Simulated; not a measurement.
Species: Hs. Configuration: [Rn] 5f14 6d7 7s1 (not the ground configuration).

All-electron calculation, Dirac Kohn-Sham, B86b exchange with PBE correlation, spin-unpolarised, spherical densities, finite nucleus; open shells fill j = l - 1/2 first; Fermi nuclear charge, rms radius 5.97 fm (estimated from 0.836 A^(1/3) + 0.57 fm). Program: a radial shooting solver on a logarithmic mesh with Libxc functionals.

Energy parts (hartree):
total: -42863.6334
kinetic: 58849.3819
electron-nucleus: -116550.8682
Hartree: 15493.1451
exchange-correlation: -655.2923

Orbitals (lengths in bohr, moments of r in powers of bohr; r(max) is where P^2 peaks):
orbital  occ.  eigenvalue (hartree)    r(max)
1s1/2       2             -6375.389  0.005810
2s1/2       2             -1272.350   0.03715
2p1/2       2             -1237.478   0.02481
2p3/2       4             -912.8626   0.03611
3s1/2       2             -337.0572    0.1064
3p1/2       2             -320.1959   0.09709
3p3/2       4             -242.3794    0.1191
3d3/2       4             -215.9221   0.09031
3d5/2       6             -202.0199   0.09579
4s1/2       2             -93.96500    0.2356
4p1/2       2             -85.82448    0.2300
4p3/2       4             -63.99076    0.2705
4d3/2       4             -51.27065    0.2566
4d5/2       6             -47.60967    0.2673
4f5/2       6             -30.87959    0.2199
4f7/2       8             -29.81977    0.2244
5s1/2       2             -23.20472    0.4722
5p1/2       2             -19.65312    0.4779
5p3/2       4             -13.60709    0.5557
5d3/2       4              -8.42477    0.5785
5d5/2       6              -7.55195    0.6013
5f5/2       6              -1.58024    0.6644
5f7/2       8              -1.41547    0.6780
6s1/2       2              -3.74576    0.9563
6p1/2       2              -2.55427     1.014
6p3/2       4              -1.44427     1.219
6d3/2       4              -0.19693     1.556
6d5/2       3              -0.13123     1.670
7s1/2       1              -0.26397     2.389
7p1/2       0              -0.07957     3.025

The highest occupied level is 6d5/2 at -3.571 eV. Summed over all electrons, <r^2> = 82.56 bohr^2, which gives a Langevin (diamagnetic) susceptibility term of -65.4 x 10^-6 cm^3/mol. The electron density at the nucleus is 2.461e+07 e/bohr^3.

Time and hardware: the run behind this took 0.26 s (wall time) on one thread (processor not recorded).
